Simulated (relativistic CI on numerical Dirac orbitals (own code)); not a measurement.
## One change at a time: Og⁵³⁺

Base calculation: Dirac-Coulomb-Breit CI, orbitals from a KLI potential per configuration, a model potential for QED, unscaled Slater integrals.

CI space (outside the closed core [Kr] 4d10): 4f14 5s2 5p3, 4f14 5s2 5p2 5d, 4f14 5s 5p4, 4f14 5s2 5p 5d2, 4f14 5p5, 4f14 5s2 5p2 5f, 4f14 5s 5p3 5d, 4f14 5s2 5p2 5g, 4f14 5s2 5p 5f2, 4f14 5s 5p3 5f, 4f14 5p3 5d2, 4f12 5s2 5p5, 4f14 5s2 5p 5d 5f, 4f14 5s 5p3 5g, 4f14 5s2 5p2 6s, 4f14 5s2 5p 5g2. Levels of other configurations are missing.

Variants: (1) only the first 3 configurations. Shifts of the energy above 4f14 5s2 5p3 2P°_3/2, in eV, for the lowest level and the first level of each name with at least 55 % of one term (blank where a level changes its place among those of its configuration and J or its character, or is not in the variant):

```tsv
Level	Base	Δ(1)
4f14 5s2 5p3 2P°_3/2	0.000	0.000
4f14 5s2 5p3 4S°_3/2	381.608	+0.512
4f14 5s2 5p3 2D°_5/2	386.140	+0.883
4f14 5s2 5p3 2P°_1/2	393.250	+1.138
4f14 5s 5p4 4P_5/2	509.193	-1.372
4f14 5s 5p4 2S_1/2	524.931	-1.356
4f14 5s2 5p2 5d 4D_1/2	572.410	-0.719
4f14 5s2 5p2 5d 2G_7/2	576.613	-0.418
4f14 5s2 5p2 5d 2G_9/2	636.875	-0.626
4f14 5s2 5p2 5d 2F_7/2	652.501	-0.240
4f14 5s2 5p2 5f 2G°_7/2	872.249	
4f14 5s2 5p2 5f 4F°_3/2	874.306
```

At this charge energies of transitions that change n are usually good to better than 1 %, and those within a shell (Δn = 0) to a few per cent.

Ionisation energy from the two ground configurations alone: base 2424.15 eV.

LS names give the leading component of a level, which can be under half, so a name can repeat, a term be missing and a line seem to break the LS rules.

Of two timed runs behind this, the shorter took 0.14 s of wall time and the longer 0.89 s, on one thread (processor not recorded).
